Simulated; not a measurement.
Basis sets compared for trans-Cu(NH3)2(malonaldehydate)2 (C6H12CuN2O4). Charge 0, multiplicity 2. Geometry PBE-D4/def2-SVP. The program on 2 threads of AMD EPYC 7R13 on a shared host and a share (18 GiB) of an NVIDIA H100 80GB HBM3; times are rough, and most runs start from earlier orbitals.

Cartesian coordinates in Å:
```
C -2.061 -1.328 -1.590
C -3.071 -1.020 -0.652
C -2.876 -0.199 0.481
C 2.060 1.329 1.592
C 3.071 1.020 0.654
C 2.876 0.200 -0.479
Cu 0.000 0.001 0.001
N -0.170 2.001 -1.161
N 0.170 -2.002 1.158
O -0.840 -0.996 -1.569
O -1.806 0.342 0.885
O 0.840 0.997 1.570
O 1.806 -0.341 -0.884
H 0.672 2.592 -1.134
H -0.942 2.571 -0.792
H -0.375 1.824 -2.152
H -0.675 -2.587 1.140
H 0.388 -1.830 2.148
H 0.935 -2.575 0.779
H -2.386 -1.941 -2.472
H -4.085 -1.399 -0.845
H -3.791 0.003 1.098
H 2.386 1.941 2.473
H 4.085 1.399 0.847
H 3.791 -0.003 -1.096
```

Single mean-field runs in def2-TZVP are fitted with def2-universal-jkfit.

Binding counts from free atoms (C triplet, Cu doublet, N quartet, O triplet, H doublet) in the same basis, without a counterpoise term.

| level | functions | energy (Eh) | HOMO (eV) | LUMO (eV) | binding per atom (eV) | wall time |
| --- | --- | --- | --- | --- | --- | --- |
| PBE-D4/def2-SVP | 259 | -2285.1785 | -3.73 | -3.33 | 4.49 | 4.3 s |
| PBE0-D4/def2-SVP | 259 | -2285.1902 | -6.11 | -1.94 | 4.33 | 5.5 s |

(1) Estimate the rows for PBE-D4/def2-TZVP (with forces), PBE0-D4/def2-TZVP.

## Answers

(1) 
```
                         level  functions  energy (Eh)  HOMO (eV)  LUMO (eV)  binding per atom (eV)  wall time
PBE-D4/def2-TZVP (with forces)        489   -2286.1513      -4.01      -3.53                   4.39        8 s
             PBE0-D4/def2-TZVP        489   -2286.1486      -6.27      -1.97                   4.24        6 s
```
